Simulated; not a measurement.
Results of a calculation; reference values are marked as such.
Species: Rb2+. Configuration: [Ar] 3d10 4s2 4p4.75 4f0.25 (fractional occupations, a model configuration).

Code: a radial shooting solver on a logarithmic mesh with Libxc functionals. Model: scalar-relativistic Kohn-Sham, LDA (Slater exchange, Perdew-Wang correlation), spin-unpolarised, spherical densities, point nucleus.

Energy parts (Ry):
| part | energy |
|---|---|
| total | -5952.38304 |
| kinetic | 6094.37771 |
| electron-nucleus | -14296.60494 |
| Hartree | 2442.61733 |
| exchange-correlation | -192.77314 |

Orbitals (lengths in bohr, moments of r in powers of bohr):
orbital,occ.,eigenvalue (Ry),<r^2>,<1/r>
1s,2,-1104.924,0.002192,37.83
2s,2,-149.0832,0.03739,8.420
2p,6,-132.4728,0.02947,8.236
3s,2,-23.49543,0.3006,2.805
3p,6,-18.16768,0.3152,2.654
3d,10,-9.32327,0.3374,2.392
4s,2,-3.87448,2.265,0.9505
4p,4.75,-2.63989,3.005,0.8182
4d,0,-1.05483,7.256,0.5248
4f,0.25,-0.37387,49.07,0.1752
5s,0,-1.04820,14.53,0.3636

The highest occupied level is 4f at -5.087 eV. The configuration is held as typed, so some empty levels lie below it. The density falls to 0.001 e/bohr^3 at r = 3.41 bohr.

Run on one thread of a shared host, so times are rough (AMD EPYC 7R43 64-Core Processor): 0.13 s of CPU time, 0.13 s wall, 16 iterations on 2541 mesh points.
